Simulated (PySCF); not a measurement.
From one molecule to another.

First species: C4H7NOSi.
Cartesian coordinates in Å at the GFN2-xTB level; atoms count from 1:
```
atom  x, y, z in Å
C1    -2.1721   -0.4165    0.3915
C2    -0.6953   -0.4134    0.2092
C3     0.0123    0.6224   -0.2565
C4    -0.6263    1.8386   -0.6310
N5    -1.1292    2.8220   -0.9372
O6     1.3523    0.6455   -0.4223
Si7    2.5328   -0.4300   -0.0994
H8    -2.6042    0.5484    0.1400
H9    -2.6251   -1.1815   -0.2394
H10   -2.4183   -0.6581    1.4252
H11   -0.1646   -1.3181    0.4737
H12    2.3421   -1.6469   -0.8913
H13    2.5220   -0.7826    1.3215
H14    3.6730    0.3698   -0.5063
```

Second species: C6H11FSi.
SMILES: `C=C(F)[C@@H]1CCC[SiH2]1`

Levels: PBE0/pcSseg-1 for HOMO energy, LUMO energy and HOMO–LUMO gap. Geometries: GFN2-xTB. All species are isolated and taken at one optimised geometry, non-relativistic unless stated. Electronic properties by PySCF.

The conformers computed, where there is a choice (atom-mapped SMILES and torsion angles):
- `[CH3:1]/[CH:2]=[C:3](\[C:4]#[N:5])[O:6][SiH3:7]`: C2–C3–O6–Si7 -3°

The conformers of `C=C(F)[C@@H]1CCC[SiH2]1` aren't listed.

| property | column X | column Y |
| --- | --- | --- |
| HOMO energy | -7.35 eV | -6.96 eV |
| LUMO energy | -1.11 eV | 0.48 eV |
| HOMO–LUMO gap | 6.24 eV | 7.44 eV |

Problem. Which column belongs to which species?

Solution. Column X is the first species and column Y the second. The first has 14 atoms and 60 electrons, the second 19 and 70.

Problem. How does each property change from the first species to the second?

Solution. HOMO energy +0.39 eV; LUMO energy +1.59 eV; HOMO–LUMO gap +1.20 eV.

Of two timed runs behind this (PBE0/pcSseg-1 NMR shielding; inputs of 14 to 19 atoms), the shorter needed 40 s of wall time and the longer 77 s, on one thread of Arm Neoverse N1 or Intel Xeon at 2.7 GHz. The hosts were shared, so the times are rough.
